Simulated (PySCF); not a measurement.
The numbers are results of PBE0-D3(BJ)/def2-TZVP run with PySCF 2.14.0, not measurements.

```python
import json, numpy as np
from pyscf import gto, dft
from fastk import lowrank_exchange
atoms = """
N     -1.239026    -1.057818     0.174071
Si    -0.037262     0.064690     0.569142
Si     1.643746     0.747172    -0.717431
H     -1.718872    -1.628750     0.849252
H     -1.524581    -1.241999    -0.773261
H      0.047649     0.019744     2.055819
H      0.975213     0.988929    -2.040885
H      1.853135     2.108031    -0.116705
"""
def scf(charge, spin, dm0=None):
    mol = gto.M(atom=atoms, basis='def2-tzvp', ecp={}, charge=charge, spin=spin, verbose=4, max_memory=5040)
    mf = dft.KS(mol, xc='pbe0').density_fit(auxbasis="def2-universal-jkfit")
    mf.disp = 'd3bj'
    mf.grids.level = 3
    mf.conv_tol = 1e-8
    mf.max_cycle = 60
    mf.kernel(dm0)
    if not mf.converged:
        mf = mf.newton().run(mf.mo_coeff, mf.mo_occ).undo_soscf()
    return mf
mf = scf(0, 0)
lowrank_exchange(mf)  # same exchange matrices as the stock routine, built faster for response steps
e, occ = np.ravel(mf.mo_energy), np.ravel(mf.mo_occ)
ev = 27.211386245988
occupied, empty = np.sort(e[occ > 0]) * ev, np.sort(e[occ == 0]) * ev
print("highest occupied levels (eV):", np.round(occupied[-6:], 3))
print("lowest empty levels (eV):", np.round(empty[:6], 3))
res = dict(converged=bool(mf.converged), energy=mf.e_tot, dispersion=float(mf.get_dispersion()) if mf.do_disp() else 0.0, nlc=bool(mf.do_nlc()), nao=mf.mol.nao, cycles=mf.cycles,
           occupied=occupied[-8:].tolist(), empty=empty[:8].tolist(), dipole=mf.dip_moment().tolist(), s2=float(mf.spin_square()[0]),
           mulliken=mf.mulliken_pop(verbose=3)[1].tolist(), meta_lowdin=mf.mulliken_meta(verbose=3)[1].tolist())
mf.grids = dft.gen_grid.Grids(mf.mol).set(level=1).build()  # coarser grid for the response steps
for singlet, n in ((True, 6), (False, 3)):
    td = mf.TDA(); td.singlet = singlet; td.nstates = n; td.conv_tol = 1e-4; td.kernel(); td.analyze(verbose=3)
    res["singlets" if singlet else "triplets"] = dict(e=(td.e * ev).tolist(), converged=np.ravel(td.converged).tolist(), f=td.oscillator_strength().tolist() if singlet else None)
dm = mf.make_rdm1()
res["vertical"] = []
for charge, spin in [(1, 1)]:
    ion = scf(charge, spin, np.array([dm / 2, dm / 2]) if dm.ndim == 2 else dm.sum(0))
    res["vertical"].append(dict(charge=charge, spin=spin, energy=ion.e_tot, converged=bool(ion.converged), s2=float(ion.spin_square()[0]), homo=float(np.ravel(ion.mo_energy)[np.ravel(ion.mo_occ) > 0].max() * ev)))
json.dump(res, open("result.json", "w"))
```

Output (fastk is a local helper that only speeds up exchange builds; the second block of atomic charges is the meta-Löwdin one):

```
nuclear repulsion = 136.363367380187
number of shells = 57
number of NR pGTOs = 212
number of NR cGTOs = 135
basis = def2-tzvp
ecp = {}

******** <class 'pyscf.df.df_jk.DFRKS'> ********
method = DFRKS
initial guess = minao
damping factor = 0
level_shift factor = 0
DIIS = <class 'pyscf.scf.diis.CDIIS'>
diis_start_cycle = 1
diis_space = 8
diis_damp = 0
SCF conv_tol = 1e-08
SCF conv_tol_grad = None
SCF max_cycles = 60
direct_scf = False
XC library pyscf.dft.libxc version 7.1.2
    S. Lehtola, C. Steigemann, M. J. T. Oliveira, and M. A. L. Marques,  SoftwareX 7, 1–5 (2018)
XC functionals = pbe0
    C. Adamo and V. Barone,  J. Chem. Phys. 110, 6158 (1999)
    M. Ernzerhof and G. E. Scuseria,  J. Chem. Phys. 110, 5029 (1999)
radial grids:
    Treutler-Ahlrichs [JCP 102, 346 (1995); DOI:10.1063/1.469408] (M4) radial grids

becke partition: Becke, JCP 88, 2547 (1988); DOI:10.1063/1.454033
grids dens level: 3
symmetrized grids: False
small_rho_cutoff = 0
Initial guess from minao.
tot grids = 101304
******** <class 'pyscf.df.df.DF'> ********
auxbasis = def2-universal-jkfit
Calc dispersion correction with DFTD3.
Parameters: xc=pbe0, version=d3bj, atm=False
init E= -636.446946288602
  HOMO = -0.222038660048863  LUMO = -0.0996388749509265  gap/eV = 3.33067
cycle= 1 E= -636.415222695963  delta_E= 0.0317  |g|= 0.372  |ddm|= 2.02
  HOMO = -0.188309123714426  LUMO = -0.0543578575588555  gap/eV = 3.64500
cycle= 2 E= -636.391712890863  delta_E= 0.0235  |g|= 0.493  |ddm|= 0.569
  HOMO = -0.205185345450531  LUMO = -0.0605841983979367  gap/eV = 3.93480
cycle= 3 E= -636.445836641399  delta_E= -0.0541  |g|= 0.0557  |ddm|= 0.321
  HOMO = -0.212513287450914  LUMO = -0.0643959614807912  gap/eV = 4.03048
cycle= 4 E= -636.44664997046  delta_E= -0.000813  |g|= 0.0157  |ddm|= 0.0611
  HOMO = -0.210255093075066  LUMO = -0.0638160582889782  gap/eV = 3.98481
cycle= 5 E= -636.446712121594  delta_E= -6.22e-05  |g|= 0.00925  |ddm|= 0.03
  HOMO = -0.210567376053902  LUMO = -0.0633636638216117  gap/eV = 4.00562
cycle= 6 E= -636.446745186466  delta_E= -3.31e-05  |g|= 0.00227  |ddm|= 0.0138
  HOMO = -0.210677495466328  LUMO = -0.0635416476733859  gap/eV = 4.00377
cycle= 7 E= -636.446747247196  delta_E= -2.06e-06  |g|= 0.000199  |ddm|= 0.00296
  HOMO = -0.210651369335441  LUMO = -0.0635186047364442  gap/eV = 4.00369
cycle= 8 E= -636.446747259926  delta_E= -1.27e-08  |g|= 7.55e-05  |ddm|= 0.000292
  HOMO = -0.210658395807016  LUMO = -0.0635218040409846  gap/eV = 4.00379
cycle= 9 E= -636.446747262003  delta_E= -2.08e-09  |g|= 1.86e-05  |ddm|= 8.82e-05
  HOMO = -0.210658806059545  LUMO = -0.0635201936716818  gap/eV = 4.00385
Extra cycle  E= -636.446747261866  delta_E= 1.38e-10  |g|= 2.84e-05  |ddm|= 4.83e-05
converged SCF energy = -636.446747261866
highest occupied levels (eV): [-13.701 -11.253  -9.241  -9.108  -8.405  -5.732]
lowest empty levels (eV): [-1.728 -0.195  0.916  1.341  1.709  2.112]
Calc dispersion correction with DFTD3.
Parameters: xc=pbe0, version=d3bj, atm=False
Dipole moment(X, Y, Z, Debye): -2.92786, -1.93166,  0.80103
 ** Mulliken atomic charges  **
charge of    0N =     -0.57879
charge of    1Si =      0.31661
charge of    2Si =     -0.22872
charge of    3H =      0.25498
charge of    4H =      0.25700
charge of    5H =     -0.00370
charge of    6H =     -0.01354
charge of    7H =     -0.00383
 ** Mulliken atomic charges  **
charge of    0N =     -0.67981
charge of    1Si =      0.53246
charge of    2Si =     -0.17143
charge of    3H =      0.25486
charge of    4H =      0.25596
charge of    5H =     -0.07858
charge of    6H =     -0.06005
charge of    7H =     -0.05340
tot grids = 30304

******** <class 'pyscf.tdscf.rks.TDA'> for <class 'pyscf.df.df_jk.DFRKS'> ********
nstates = 6 singlet
deg_eia_thresh = 1.000e-03
wfnsym = None
conv_tol = 0.0001
eigh lindep = 1e-12
eigh level_shift = 0
eigh max_cycle = 100

Excitation energies (eV)
[4.23754745 4.24760562 5.32230911 5.39940512 5.87827453 6.19460463]

** Singlet excitation energies and oscillator strengths **
Excited State   1:      4.23755 eV    292.58 nm  f=0.2860
Excited State   2:      4.24761 eV    291.89 nm  f=0.1620
Excited State   3:      5.32231 eV    232.95 nm  f=0.0032
Excited State   4:      5.39941 eV    229.63 nm  f=0.0298
Excited State   5:      5.87827 eV    210.92 nm  f=0.0356
Excited State   6:      6.19460 eV    200.15 nm  f=0.0004

******** <class 'pyscf.tdscf.rks.TDA'> for <class 'pyscf.df.df_jk.DFRKS'> ********
nstates = 3 triplet
deg_eia_thresh = 1.000e-03
wfnsym = None
conv_tol = 0.0001
eigh lindep = 1e-12
eigh level_shift = 0
eigh max_cycle = 100

Excitation energies (eV)
[1.74063402 3.78737431 4.56709195]

** Triplet excitation energies and oscillator strengths **
Excited State   1:      1.74063 eV    712.29 nm  f=0.0000
Excited State   2:      3.78737 eV    327.36 nm  f=0.0000
Excited State   3:      4.56709 eV    271.47 nm  f=0.0000

nuclear repulsion = 136.363367380187
number of shells = 57
number of NR pGTOs = 212
number of NR cGTOs = 135
basis = def2-tzvp
ecp = {}

******** <class 'pyscf.df.df_jk.DFUKS'> ********
method = DFUKS
initial guess = minao
damping factor = 0
level_shift factor = 0
DIIS = <class 'pyscf.scf.diis.CDIIS'>
diis_start_cycle = 1
diis_space = 8
diis_damp = 0
SCF conv_tol = 1e-08
SCF conv_tol_grad = None
SCF max_cycles = 60
direct_scf = False
number electrons alpha = 20  beta = 19
XC library pyscf.dft.libxc version 7.1.2
    S. Lehtola, C. Steigemann, M. J. T. Oliveira, and M. A. L. Marques,  SoftwareX 7, 1–5 (2018)
XC functionals = pbe0
    C. Adamo and V. Barone,  J. Chem. Phys. 110, 6158 (1999)
    M. Ernzerhof and G. E. Scuseria,  J. Chem. Phys. 110, 5029 (1999)
radial grids:
    Treutler-Ahlrichs [JCP 102, 346 (1995); DOI:10.1063/1.469408] (M4) radial grids

becke partition: Becke, JCP 88, 2547 (1988); DOI:10.1063/1.454033
grids dens level: 3
symmetrized grids: False
small_rho_cutoff = 0
tot grids = 101304
******** <class 'pyscf.df.df.DF'> ********
auxbasis = def2-universal-jkfit
Calc dispersion correction with DFTD3.
Parameters: xc=pbe0, version=d3bj, atm=False
init E= -636.446747261866
  alpha nocc = 20  HOMO = -0.210658068320168  LUMO = -0.0635229939330948
  beta  nocc = 19  HOMO = -0.308870389944887  LUMO = -0.210658068320171

WARN: HOMO -0.210658068320168 >= LUMO -0.210658068320171

cycle= 1 E= -636.138506011353  delta_E= 0.308  |g|= 0.159  |ddm|= 0.599
  alpha nocc = 20  HOMO = -0.507983347208516  LUMO = -0.281836200211696
  beta  nocc = 19  HOMO = -0.521115018033402  LUMO = -0.406375296237677
  HOMO = -0.507983347209  LUMO = -0.406375296238  gap/eV = 2.76490
cycle= 2 E= -636.153976664387  delta_E= -0.0155  |g|= 0.139  |ddm|= 0.465
  alpha nocc = 20  HOMO = -0.470673942299388  LUMO = -0.255482960908822
  beta  nocc = 19  HOMO = -0.520540806590715  LUMO = -0.356862447972617
  HOMO = -0.470673942299  LUMO = -0.356862447973  gap/eV = 3.09697
cycle= 3 E= -636.167178815385  delta_E= -0.0132  |g|= 0.0413  |ddm|= 0.171
  alpha nocc = 20  HOMO = -0.467635856592356  LUMO = -0.250078241807753
  beta  nocc = 19  HOMO = -0.510314256871361  LUMO = -0.350279270546164
  HOMO = -0.467635856592  LUMO = -0.350279270546  gap/eV = 3.19344
cycle= 4 E= -636.167762065082  delta_E= -0.000583  |g|= 0.0229  |ddm|= 0.0335
  alpha nocc = 20  HOMO = -0.467165002753969  LUMO = -0.247944538941848
  beta  nocc = 19  HOMO = -0.512696045641132  LUMO = -0.3466209664312
  HOMO = -0.467165002754  LUMO = -0.346620966431  gap/eV = 3.28017
cycle= 5 E= -636.168035371029  delta_E= -0.000273  |g|= 0.0046  |ddm|= 0.0173
  alpha nocc = 20  HOMO = -0.467738880770984  LUMO = -0.248062887487446
  beta  nocc = 19  HOMO = -0.512677913084142  LUMO = -0.346068977052184
  HOMO = -0.467738880771  LUMO = -0.346068977052  gap/eV = 3.31081
cycle= 6 E= -636.168055868753  delta_E= -2.05e-05  |g|= 0.00171  |ddm|= 0.00732
  alpha nocc = 20  HOMO = -0.468001180765366  LUMO = -0.247995951970466
  beta  nocc = 19  HOMO = -0.512657897349076  LUMO = -0.345919481122657
  HOMO = -0.468001180765  LUMO = -0.345919481123  gap/eV = 3.32201
cycle= 7 E= -636.168058908177  delta_E= -3.04e-06  |g|= 0.000602  |ddm|= 0.00307
  alpha nocc = 20  HOMO = -0.467991426637308  LUMO = -0.248044691958601
  beta  nocc = 19  HOMO = -0.512826983134612  LUMO = -0.345885822324206
  HOMO = -0.467991426637  LUMO = -0.345885822324  gap/eV = 3.32266
cycle= 8 E= -636.168059290385  delta_E= -3.82e-07  |g|= 0.000162  |ddm|= 0.00105
  alpha nocc = 20  HOMO = -0.467995690119114  LUMO = -0.248047388693799
  beta  nocc = 19  HOMO = -0.512803686719117  LUMO = -0.345886369504306
  HOMO = -0.467995690119  LUMO = -0.345886369504  gap/eV = 3.32276
cycle= 9 E= -636.168059326688  delta_E= -3.63e-08  |g|= 6.47e-05  |ddm|= 0.0003
  alpha nocc = 20  HOMO = -0.46799325800664  LUMO = -0.248050832701594
  beta  nocc = 19  HOMO = -0.51280553752404  LUMO = -0.345886754895584
  HOMO = -0.467993258007  LUMO = -0.345886754896  gap/eV = 3.32269
cycle= 10 E= -636.16805933541  delta_E= -8.72e-09  |g|= 2.38e-05  |ddm|= 0.00015
  alpha nocc = 20  HOMO = -0.467991618350691  LUMO = -0.248052368903252
  beta  nocc = 19  HOMO = -0.512807247895427  LUMO = -0.345887131543044
  HOMO = -0.467991618351  LUMO = -0.345887131543  gap/eV = 3.32263
Extra cycle  E= -636.168059336807  delta_E= -1.4e-09  |g|= 1.82e-05  |ddm|= 5.26e-05
converged SCF energy = -636.168059336807  <S^2> = 0.75575209  2S+1 = 2.0057438
```

Cost: roughly 100 core-seconds.
